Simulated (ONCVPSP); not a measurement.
# Varying the ONCV potential for Ra

Base potential:

- Element: radium
- Generator: ONCVPSP 4.0.1
- Type: optimised norm-conserving Vanderbilt (ONCV)
- Functional: PBE
- Relativity: scalar-relativistic
- Frozen core: [Xe] 4f14 5d10
- Valence charge: 10
- Reference configuration: 6s2 6p6 7s2
- Partial waves: 6s+7s: rc 2.85 bohr, ncon 5, nbas 8, qcut 3.9 1/bohr, 3 projectors, debl 1.5 Ha; 6p: rc 3.50 bohr, ncon 5, nbas 8, qcut 3.7 1/bohr, 1 projector; d scattering state at 0.34 Ha: rc 2.85 bohr, ncon 4, nbas 7, qcut 3.9 1/bohr, local
- Local potential: the d channel
- Core correction: polynomial model core, fcfact 0.65

In the d channel the program set the typed energies aside and used 0.050 Ha.

All-electron outer shells of the reference configuration (PBE, scalar-relativistic, ld1.x):

| shell | level (eV) | outermost node (bohr) | outermost maximum (bohr) |
| --- | --- | --- | --- |
| 6s | -34.97 | 0.86 | 1.53 |
| 6p | -16.58 | 0.98 | 1.84 |
| 7s | -3.28 | 2.00 | 4.10 |

Cutoffs, loose and tight: the cutoffs (Ha) at which the residual kinetic energy of the hardest occupied pseudo-wave falls to 1 and 0.1 mHa per electron. They do not see the model core or the augmentation charge, which bear on the density cutoff. Test errors are all-electron minus pseudo excitation energies from the reference, over the configurations 6s2 6p6 7s1; 6s2 6p6 7s0; 6s2 6p6 7s1.5; 6s2 6p6 7s0 7p1. A dash means not determined; rows that change the core or the reference have their own tests.

```tsv
change	outcome	cutoff, loose	cutoff, tight	bound ghosts	GHOST(+) flags above zero	largest test error (meV)
base	generated, projector energies reset by the program	6.6 Ha	12 Ha	none	none	+68
reference 6s2 6p6 6d1 7s1; wave d scattering state at 0.34 Ha: rc 2.85 bohr, ncon 4, nbas 7, qcut 3.9 1/bohr, local becomes 6d: rc 2.85 bohr, ncon 4, nbas 7, qcut 3.9 1/bohr, local	generated	6.6 Ha	12 Ha	none	none	-1.4 over the solved tests; 1 of 4 tests not solved or not reliable
d: qcut 3.8	generated, projector energies reset by the program	6.6 Ha	12 Ha	none	none	+70
core correction polynomial model core, fcfact 0.42	generated, projector energies reset by the program	6.6 Ha	12 Ha	none	none	+69
fully relativistic	generated, projector energies reset by the program	6.6 Ha	12 Ha	none	none	+63
```

**Question.** What comes out with this change to the base: p: rc 3.04?

**Answer.** outcome: generated, projector energies reset by the program; cutoff, loose: 6.6 Ha; cutoff, tight: 12 Ha; bound ghosts: none; GHOST(+) flags above zero: none; largest test error (meV): +48.

**Question.** What comes out with this change to the base: d: nproj 1; local potential polynomial inside 2.60 bohr (lpopt 5, dvloc0 3 Ha)?

**Answer.** outcome: generated, projector energies reset by the program; cutoff, loose: 6.6 Ha; cutoff, tight: 12 Ha; bound ghosts: none; GHOST(+) flags above zero: s; largest test error (meV): +12.

**Question.** What comes out with this change to the base: all radii but the core radius scaled by about 0.90 (s 2.56, p 3.14, d 2.56 bohr)?

**Answer.** outcome: generated, projector energies reset by the program; cutoff, loose: 8.0 Ha; cutoff, tight: 23 Ha; bound ghosts: none; GHOST(+) flags above zero: s; largest test error (meV): +47.

Timing: 8 timed runs behind this took 5.6 to 8.1 s of wall time each (median 6.3 s), on one thread (processor not recorded).
